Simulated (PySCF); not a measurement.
C4H10N (SMILES CC(C)(C)[NH]), doublet, geometry from GFN2-xTB; CAMB3LYP/cc-pVDZ (PySCF).

Input for PySCF:
```python
from pyscf import gto, scf, dft

mol = gto.M(
    atom='''
C     0.19015195    1.21024700   -0.90299999
C     0.03242255    0.04208387    0.08152079
C     0.52550450   -1.26421204   -0.61543363
C    -1.44634897   -0.16396132    0.45490665
N     0.77388566    0.15688990    1.26245358
H    -0.40178292    1.04011783   -1.79922751
H    -0.14568609    2.13415615   -0.43541975
H     1.23304723    1.32920529   -1.19355765
H     0.43150083   -2.09978383    0.07115875
H    -0.08013764   -1.44392391   -1.49952948
H     1.56825145   -1.15958780   -0.90388770
H    -1.52798287   -0.95846955    1.19019740
H    -1.84204757    0.74969235    0.89091934
H    -2.02909234   -0.42089903   -0.42560978
H     1.56635023    0.78631822    1.15981821
''',
    basis='cc-pvdz',
    spin=1,
    verbose=4,
)

mf = dft.UKS(mol)
mf.xc = 'camb3lyp'
mf.kernel()
mf.analyze()
```

Predict the main parts of the log of this PySCF run.


```
PySCF version 2.14.0

[INPUT] verbose = 4
[INPUT] num. atoms = 15
[INPUT] num. electrons = 41
[INPUT] charge = 0
[INPUT] spin (= nelec alpha-beta = 2S) = 1
[INPUT] symmetry False subgroup None
[INPUT] Mole.unit = angstrom
[INPUT] Symbol           X                Y                Z      unit          X                Y                Z       unit  Magmom
[...]
nuclear repulsion = 190.835055780323
number of shells = 55
number of NR pGTOs = 200
number of NR cGTOs = 120
basis = cc-pvdz
ecp = {}

******** <class 'pyscf.dft.uks.UKS'> ********
method = UKS
initial guess = minao
damping factor = 0
level_shift factor = 0
DIIS = <class 'pyscf.scf.diis.CDIIS'>
diis_start_cycle = 1
diis_space = 8
diis_damp = 0
SCF conv_tol = 1e-09
SCF conv_tol_grad = None
SCF max_cycles = 50
direct_scf = True
direct_scf_tol = 1e-13
number electrons alpha = 21  beta = 20
XC library pyscf.dft.libxc version 7.1.2
    S. Lehtola, C. Steigemann, M. J. T. Oliveira, and M. A. L. Marques,  SoftwareX 7, 1–5 (2018)
XC functionals = camb3lyp
    T. Yanai, D. P. Tew, and N. C. Handy,  Chem. Phys. Lett. 393, 51 (2004)
radial grids:
    Treutler-Ahlrichs [JCP 102, 346 (1995); DOI:10.1063/1.469408] (M4) radial grids

becke partition: Becke, JCP 88, 2547 (1988); DOI:10.1063/1.454033
pruning grids: <function nwchem_prune>
grids dens level: 3
symmetrized grids: False
atomic radii adjust function: <function treutler_atomic_radii_adjust>
small_rho_cutoff = 0
Set gradient conv threshold to 3.16228e-05
tot grids = 168456
init E= -213.420304654603

cycle= 1 E= -212.971955020979  delta_E= 0.448  |g|= 0.244  |ddm|= 2.41
cycle= 2 E= -212.993476620833  delta_E= -0.0215  |g|= 0.19  |ddm|= 0.391
cycle= 3 E= -213.010132387042  delta_E= -0.0167  |g|= 0.0244  |ddm|= 0.181
cycle= 4 E= -213.010859388639  delta_E= -0.000727  |g|= 0.0147  |ddm|= 0.0408
cycle= 5 E= -213.011023786393  delta_E= -0.000164  |g|= 0.00478  |ddm|= 0.0214
cycle= 6 E= -213.011058890829  delta_E= -3.51e-05  |g|= 0.00143  |ddm|= 0.00948
cycle= 7 E= -213.011062206016  delta_E= -3.32e-06  |g|= 0.000416  |ddm|= 0.00377
cycle= 8 E= -213.01106240994  delta_E= -2.04e-07  |g|= 0.000215  |ddm|= 0.000758
cycle= 9 E= -213.011062486734  delta_E= -7.68e-08  |g|= 9.67e-05  |ddm|= 0.000463
cycle= 10 E= -213.011062521153  delta_E= -3.44e-08  |g|= 5.83e-05  |ddm|= 0.000324
cycle= 11 E= -213.011062541618  delta_E= -2.05e-08  |g|= 3.42e-05  |ddm|= 0.000308
cycle= 12 E= -213.011062549994  delta_E= -8.38e-09  |g|= 2.01e-05  |ddm|= 0.000236
[...]
converged SCF energy = -213.011062552206  <S^2> = 0.75357633  2S+1 = 2.0035731
Total Energy =                        -213.011062552205573
[...]
spin_pop of  10 H 2pz      -0.00000
spin_pop of  11 H 1s       -0.00084
spin_pop of  11 H 2s       -0.00020
spin_pop of  11 H 2px       0.00000
spin_pop of  11 H 2py      -0.00000
spin_pop of  11 H 2pz      -0.00000
spin_pop of  12 H 1s       -0.00036
spin_pop of  12 H 2s        0.00046
spin_pop of  12 H 2px      -0.00000
spin_pop of  12 H 2py      -0.00000
spin_pop of  12 H 2pz       0.00000
spin_pop of  13 H 1s        0.00150
spin_pop of  13 H 2s       -0.00001
spin_pop of  13 H 2px      -0.00001
spin_pop of  13 H 2py      -0.00000
spin_pop of  13 H 2pz       0.00002
spin_pop of  14 H 1s       -0.02535
spin_pop of  14 H 2s       -0.00010
spin_pop of  14 H 2px       0.00028
spin_pop of  14 H 2py       0.00058
spin_pop of  14 H 2pz       0.00004
 ** Mulliken Spin Density (per atom)  **
spin density of  0 C =      0.01012
spin density of  1 C =     -0.04579
spin density of  2 C =      0.07327
spin density of  3 C =      0.02353
spin density of  4 N =      0.95550
spin density of  5 H =     -0.00027
spin density of  6 H =      0.00085
spin density of  7 H =     -0.00027
spin density of  8 H =     -0.00265
spin density of  9 H =      0.01181
spin density of  10 H =     -0.00212
spin density of  11 H =     -0.00104
spin density of  12 H =      0.00010
spin density of  13 H =      0.00150
spin density of  14 H =     -0.02455
 ** Mulliken pop alpha/beta on meta-lowdin orthogonal AOs **
 ** Mulliken pop       alpha | beta **
In total            21.00000 | 20.00000
 ** Mulliken atomic charges   ( Nelec_alpha | Nelec_beta ) **
charge of  0C =     -0.30798  (     3.15905      3.14893 )
charge of  1C =      0.16550  (     2.89435      2.94014 )
charge of  2C =     -0.28778  (     3.18052      3.10726 )
charge of  3C =     -0.29254  (     3.15804      3.13450 )
charge of  4N =     -0.32962  (     4.14256      3.18706 )
charge of  5H =      0.09713  (     0.45130      0.45157 )
charge of  6H =      0.09411  (     0.45337      0.45252 )
charge of  7H =      0.09038  (     0.45467      0.45494 )
charge of  8H =      0.10349  (     0.44693      0.44958 )
charge of  9H =      0.09826  (     0.45677      0.44497 )
charge of  10H =      0.09346  (     0.45221      0.45433 )
charge of  11H =      0.10326  (     0.44785      0.44889 )
charge of  12H =      0.09448  (     0.45281      0.45271 )
charge of  13H =      0.09114  (     0.45518      0.45368 )
charge of  14H =      0.18670  (     0.39438      0.41892 )
Dipole moment(X, Y, Z, Debye):  0.22819,  0.55831, -1.40605
```
